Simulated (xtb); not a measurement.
Someone meant to run GFN2-xTB run with xtb on C2H8N, charge +1, singlet, geometry from GFN2-xTB.

The xtb input:
```
$ xtb mol.xyz --gfn 2 --json

# file mol.xyz
11

C      1.13626145     0.51800927    -0.17136574
N      0.11223500    -0.53475827    -0.00839106
C     -1.24753940     0.01218899     0.17968525
H      2.12079925     0.07512594    -0.30685866
H      0.90342083     1.13036038    -1.04048709
H      1.15583745     1.15586555     0.71028992
H      0.35547925    -1.11851683     0.80222890
H      0.11904322    -1.14240726    -0.83770577
H     -1.97014570    -0.79293439     0.29559530
H     -1.27499751     0.64006506     1.06826740
H     -1.52741413     0.61455989    -0.68250961

# file .CHRG
2
```

Output, abridged:

```
   ID    Z sym.   atoms
    1    6 C      1, 3
    2    7 N      2
    3    1 H      4-11

           -------------------------------------------------
          |                Calculation Setup                |
           -------------------------------------------------

           -------------------------------------------------
          |                 G F N 2 - x T B                 |
           -------------------------------------------------

          ...................................................
          :                      SETUP                      :
          :.................................................:
          :  # basis functions                  20          :
          :  # atomic orbitals                  20          :
          :  # shells                           14          :
          :  # electrons                        19          :
          :  max. iterations                   250          :
          :  Hamiltonian                  GFN2-xTB          :
          :  restarted?                      false          :
          :  GBSA solvation                  false          :
          :  PC potential                    false          :
          :  electronic temp.          300.0000000     K    :
          :  accuracy                    1.0000000          :
          :  -> integral cutoff          0.2500000E+02      :
          :  -> integral neglect         0.1000000E-07      :
          :  -> SCF convergence          0.1000000E-05 Eh   :
          :  -> wf. convergence          0.1000000E-03 e    :
          :  Broyden damping             0.4000000          :
          :  net charge                          2          :
          :  unpaired electrons                  0          :
          ...................................................

 iter      E             dE          RMSdq      gap      omega  full diag
   1    -10.0234169 -0.100234E+02  0.436E+00   11.58       0.0  T
   2    -10.1948869 -0.171470E+00  0.270E+00   10.85       1.0  T
   3    -10.2089814 -0.140945E-01  0.155E+00   10.99       1.0  T
   4    -10.2097511 -0.769728E-03  0.763E-01   11.04       1.0  T
   5    -10.2098473 -0.961899E-04  0.223E-01   11.07       1.0  T
   6    -10.2099136 -0.662798E-04  0.445E-02   11.06       1.0  T
   7    -10.2099145 -0.862591E-06  0.635E-03   11.06       4.8  T
   8    -10.2099139  0.536037E-06  0.609E-03   11.06       5.0  T
   9    -10.2099145 -0.554814E-06  0.199E-03   11.06      15.2  T
[...]
         :: total energy             -10.056135298707 Eh    ::
[...]
     7   1 H        0.859     0.344     0.595     1.209
     8   1 H        0.859     0.344     0.595     1.209
     9   1 H        0.925     0.234     0.942     1.517
    10   1 H        0.925     0.262     0.832     1.427
    11   1 H        0.925     0.262     0.832     1.427

 Mol. C6AA /au·bohr⁶  :        450.958102
 Mol. C8AA /au·bohr⁸  :       9518.848758
 Mol. α(0) /au        :         31.637438

Wiberg/Mayer (AO) data.
largest (>0.10) Wiberg bond orders for each atom

 ---------------------------------------------------------------------------
     #   Z sym  total        # sym  WBO       # sym  WBO       # sym  WBO
 ---------------------------------------------------------------------------
     1   6 C    3.705 --     2 N    1.022     4 H    0.880     6 H    0.813
                             5 H    0.813
     2   7 N    3.708 --     3 C    1.022     1 C    1.022     8 H    0.815
                             7 H    0.815
     3   6 C    3.705 --     2 N    1.022     9 H    0.880    11 H    0.813
                            10 H    0.813
     4   1 H    0.895 --     1 C    0.880
     5   1 H    0.891 --     1 C    0.813
     6   1 H    0.891 --     1 C    0.813
     7   1 H    0.867 --     2 N    0.815
     8   1 H    0.867 --     2 N    0.815
     9   1 H    0.895 --     3 C    0.880
    10   1 H    0.891 --     3 C    0.813
    11   1 H    0.891 --     3 C    0.813
 ---------------------------------------------------------------------------

Topologies differ in total number of bonds
Writing topology from bond orders to xtbtopo.mol

molecular dipole:
                 x           y           z       tot (Debye)
 q only:        0.033      -0.155      -0.002
   full:        0.072      -0.344      -0.005       0.894
molecular quadrupole (traceless):
                xx          xy          yy          xz          yz          zz
 q only:        6.025       1.683      -1.518      -1.576      -0.290      -4.507
  q+dip:        4.080       1.183      -1.230      -1.038      -0.196      -2.851
   full:        4.662       1.343      -1.363      -1.193      -0.224      -3.299

           -------------------------------------------------
          | TOTAL ENERGY              -10.056135298707 Eh   |
          | GRADIENT NORM               0.069897127982 Eh/α |
          | HOMO-LUMO GAP              11.058948398539 eV   |
           -------------------------------------------------

normal termination of xtb
```

Problem. Find the mistake and give the fix.

Solution. A .CHRG file left from another job sets the charge, as no --chrg was typed. The run ends without an error, but with the wrong result: -10.05614 Eh against -10.84144 Eh for the correct input (492.8 kcal/mol). Signs: gap 11.06 eV in place of 11.18 eV; gradient norm 0.070 Eh/bohr in place of 0.000 Eh/bohr. Mend: delete the file or type --chrg.
```diff
-$ xtb mol.xyz --gfn 2 --json
+$ xtb mol.xyz --gfn 2 --chrg 1 --uhf 0 --json
-# file .CHRG
-2
-
```
